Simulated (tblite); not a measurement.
Compound: C5H6ClO2 (doublet state).
Z-matrix (Å and degrees, GFN2-xTB geometry), rows numbered from 1:
```
C 
C   1  1.3623
Cl  2  1.7405  1  119.40
C   2  1.3852  1  126.27  3   179.76
C   4  1.4988  2  129.12  1  -179.62
O   5  1.4159  4  102.98  2  -168.92
C   6  1.3926  5  106.43  4   -23.52
O   4  1.3623  2  122.33  1     0.49
H   1  1.0730  2  119.19  3  -179.96
H   1  1.0718  2  121.50  3     0.15
H   5  1.0931  4  113.68  2   -51.49
H   5  1.1033  4  111.41  2    71.74
H   7  1.1076  6  111.46  5   -90.60
H   7  1.0944  6  109.51  5   147.78
```

Computed values, GFN2-xTB/tblite, gas phase, harmonic and unscaled. Against measured fundamentals such values can be off by several per cent, at times by over 20. One conformer, not necessarily the lowest. Open shells enter through the occupations alone, without spin polarisation, and single modes of such species can be off by tens of per cent.

Harmonic wavenumbers (cm⁻¹): 98.0, 99.8, 142.7, 191.8, 287.2, 306.8, 391.1, 461.9, 530.8, 538.6, 719.1, 723.9, 738.4, 868.4, 961.4, 980.3, 1000.5, 1061.0, 1068.7, 1091.2, 1126.5, 1184.9, 1227.4, 1251.8, 1304.1, 1315.2, 1434.6, 1449.7, 1476.6, 1515.6, 2790.6, 2819.5, 2954.9, 2961.7, 3140.4, 3188.3.

A = 3597, B = 1175, C = 899.8 MHz; mass 133.006 u (most abundant isotopes); point group C1, symmetry number 1; spin multiplicity 2.

Question: What is the zero-point energy?

Answer: ½Σν̃ = 21702 cm⁻¹ = 259.61 kJ/mol.

Question: Give the ideal-gas entropy at 298.15 K and 1 bar in the rigid-rotor, harmonic-oscillator model (classical rotation).

Answer: Translation 169.85, rotation 120.61, vibration 81.52, spin (R ln 2) 5.76: S = 377.7 J/(mol K).

Question: And Cp and H(298.15 K) − H(0)?

Answer: Cp = 127.96 J/(mol K), of which vibrations give 94.71 (their classical limit is 36 R = 299.3); H(298.15 K) − H(0) = 23.58 kJ/mol without the zero-point energy, 13.67 from vibrations.

Question: Blend soft modes into free rotors: weight 1/[1 + (100 cm⁻¹/ν̃)⁴] for the oscillator and the rest for a rotor with moment μB/(μ + B), μ = h/(8π²ν), B = 10⁻⁴⁴ kg m². What vibrational entropy results?

Answer: 78.76 J/(mol K) in place of 81.52, which changes −T·S at 298.15 K by +0.82 kJ/mol.

Question: What must be added to the electronic energy to get the Gibbs energy at 298.15 K and 1 bar?

Answer: ZPE + [H(298.15 K) − H(0)] − T·S = 259.61 + 23.58 − 112.62 = 170.57 kJ/mol.

Hindered rotation and anharmonicity are outside this model. Other conformers, if any are populated, would add a mixing term that is left out. The structure is chiral; the term R ln 2 for an equal mix with its mirror image is left out.

Hardware: Arm Neoverse N1, one thread, no GPU (shared host). Cost: 0.68 s of wall time. The figure is for the frequency step alone.
